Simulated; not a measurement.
Consider the redistribution: `BB[SiH3]` + `C=C(O)[SiH2]O` → `C=C(O)B[SiH3]` + `B[SiH2]O`.

Calculated with an electronic-structure code (gas phase, PBE0-D4/def2-TZVP geometries, no zero-point term in ΔE). CCSD(T)/CBS adds triple-zeta CCSD(T) − MP2 to the extrapolated MP2 energy (def2 sets, frozen cores). DFT in def2-TZVPP. B3LYP here is the variant with VWN-RPA as its local correlation; programs differ in this. Each species was taken in one conformer, which may not be the lowest.

`BB[SiH3]`:

Z-matrix (Å, degrees):
```
Si
B 1 2.026
H 1 1.490 2 108.6
H 1 1.490 2 108.5 3 117.8
H 1 1.487 2 114.8 3 -121.1
B 2 1.608 1 116.2 3 121.3
H 2 1.197 1 115.0 3 -58.7
H 6 1.201 2 121.8 1 86.8
H 6 1.201 2 121.8 1 -86.9
```

`C=C(O)[SiH2]O`:

Cartesian coordinates in Å:
```
C -1.100 0.226 1.312
C -0.036 -0.116 0.587
O 1.161 -0.499 1.119
Si -0.037 -0.146 -1.288
O 1.157 0.799 -1.911
H -2.015 0.535 0.824
H -1.097 0.210 2.400
H 1.113 -0.472 2.082
H 0.123 -1.559 -1.728
H -1.321 0.412 -1.767
H 2.053 0.610 -1.628
```

`C=C(O)B[SiH3]`:

Z-matrix (Å, degrees):
```
Si
B 1 2.018
H 1 1.489 2 110.7
H 1 1.489 2 110.7 3 -120.1
H 1 1.497 2 112.6 3 119.9
C 2 1.535 1 123.6 3 -119.8
H 2 1.195 1 119.1 3 60.2
O 6 1.363 2 122.3 1 -0.1
C 6 1.346 2 119.5 1 179.8
H 8 0.963 6 108.8 2 -0.0
H 9 1.080 6 119.4 2 0.1
H 9 1.086 6 122.0 2 -179.9
```

`B[SiH2]O`:

```xyz
8

B     1.185    0.678   -0.203
Si   -0.703    0.048    0.038
O    -0.955   -1.582   -0.101
H     2.138   -0.047   -0.203
H     1.397    1.852   -0.308
H    -1.615    0.666   -0.959
H    -1.111    0.546    1.393
H    -0.335   -2.161    0.343
```

```
             level  ΔE (kJ/mol)  difference from CCSD(T)/CBS
            PBE-D4         10.0                          1.6
         r2SCAN-D4         15.4                          7.0
           PBE0-D4         10.2                          1.8
          B3LYP-D4         12.4                          4.0
           ωB97X-V         12.7                          4.3
           ωB97M-V         15.1                          6.7
            B2PLYP         10.8                          2.4
               PBE          9.6                          1.2
            r2SCAN         15.4                          7.0
              PBE0          9.9                          1.5
             B3LYP         11.8                          3.4
     HF/def2-TZVPP         12.4                          4.0
    MP2/def2-TZVPP          9.5                          1.1
SCS-MP2/def2-TZVPP          8.0                         -0.4
   CCSD/def2-TZVPP          9.1                          0.7
CCSD(T)/def2-TZVPP          6.6                         -1.8
     HF/def2-QZVPP         12.6                          4.2
    MP2/def2-QZVPP         10.6                          2.2
SCS-MP2/def2-QZVPP          9.1                          0.7
      HF/CBS(def2)         12.6                          4.2
     MP2/CBS(def2)         11.3                          2.9
    CCSD/CBS(def2)         10.9                          2.5
       CCSD(T)/CBS          8.4                            0
```

Largest T1 diagnostic among the species: 0.015.

CCSD(T)/CBS has its own doubt, a few kJ/mol and more with outer-core shells, so smaller differences from it don't rank the levels.

Wall times of runs on species here (8 to 12 atoms): PBE-D4/def2-TZVPP single point (4 runs), 1.4 to 2.8 s each; B3LYP-D4/def2-TZVPP single point (4 runs), 2.1 to 4.5 s each; wB97X-V/def2-TZVPP single point (4 runs), 3.8 to 7.5 s each; wB97M-V/def2-TZVPP single point (4 runs), 4.8 to 11 s each; PBE0-D4/def2-TZVP relaxation (4 runs), 17 to 91 s each; CCSD(T)/def2-TZVPP single point (4 runs), 16 s to 2.4 min each. They ran on 2 to 4 threads of various Arm Neoverse and Intel Xeon processors. The hosts were shared, so the times are rough. The program was a development build.
